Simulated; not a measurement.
The structure below was handed to an optimiser as a first guess. [H9Si4]+ (intended: bonds 9 H–Si, 3 Si–Si), torsions set: Si1-Si2-Si3-Si4 = 60 deg, Si2-Si3-Si4-H11 = 90 deg.

```xyz
13

Si     2.5002     1.5601    -0.2045
Si     1.2400    -0.4468    -0.2008
Si    -0.7791    -1.3743     0.6340
Si    -2.6733    -0.2010    -0.1363
H      3.8527     1.3565    -0.7347
H      2.5415     2.0440     1.1777
H      1.7284     2.4695    -1.0597
H      1.9280    -1.3911    -1.0980
H     -0.6675    -2.8015     0.2790
H     -0.5343    -1.3170     2.0874
H     -3.1498    -0.7739    -1.3868
H     -3.6777    -0.3310     0.9242
H     -2.3091     1.2066    -0.2812
```
Charge +1, spin multiplicity 1.

### Question
Describe the outcome of relaxing it with PBE/def2-TZVP, restricted.

### Answer
After 37 energy evaluations the energy has fallen by 18.8 kcal/mol and it rearranges. Against the intended bonding: Newly counted as bonds: Si2–Si4 (3.92 → 2.34 Å), Si3–H12 (3.09 → 1.69 Å). The end point (Cs): minimum.

Final geometry:
```xyz
13

Si     2.0522     1.4715    -0.1483
Si     0.5776    -0.2816    -0.7194
Si    -0.4530    -1.4695     1.0131
Si    -1.7230     0.1363    -0.6349
H      3.3462     0.8299     0.2120
H      1.4113     2.1575     1.0091
H      2.1497     2.3456    -1.3492
H      0.8198    -1.2390    -1.8377
H     -0.8361    -2.8975     0.8457
H     -0.4285    -0.9516     2.4079
H     -2.6693    -0.5798    -1.5324
H     -1.9982    -0.8727     0.6896
H     -2.2488     1.3510     0.0448
```

Another start of this set ends 0.19 kcal/mol lower at this level (bonds 10 H–Si, 3 Si–Si; C1). Bonds are judged by distance (1.2 times the sum of covalent radii, 1.32 for bridging hydrogen, 1.5 where pieces are held stiffly; atoms across a flat four-ring of two O, N, S or halogen bridges, and doubly bridged s-block atoms, are not joined).

The first relaxation and Hessian took roughly 8 core-minutes.
